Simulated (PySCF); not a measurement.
# Finite-field polarisability of Au⁺ (gold, charge +1)

[Xe] 4f14 5d10, closed-shell 1S. Computed with PySCF 2.14 in def2-QZVPPD with the def2 core potential (60 electrons), with a scalar-relativistic core potential. Frozen: 5s2 5p6. Energy changes in a uniform field (μhartree):

| axis | F (au) | HF | MP2 | CCSD | CCSD(T) |
| --- | --- | --- | --- | --- | --- |
| x | 0.004 | -97.651 | -104.000 | -102.012 | -103.762 |
| x | 0.008 | -390.729 | -416.166 | -408.204 | -415.221 |

Q: Derive α along x at CCSD(T) from the two fields.

A: With ΔE = −αF²/2 − γF⁴/24, α = −(16 ΔE(F) − ΔE(2F))/(6F²) = 12.97 bohr³.

Q: And the mean polarisability at each level?

A: HF 12.21, MP2 13.00, CCSD 12.75, CCSD(T) 12.97 bohr³.
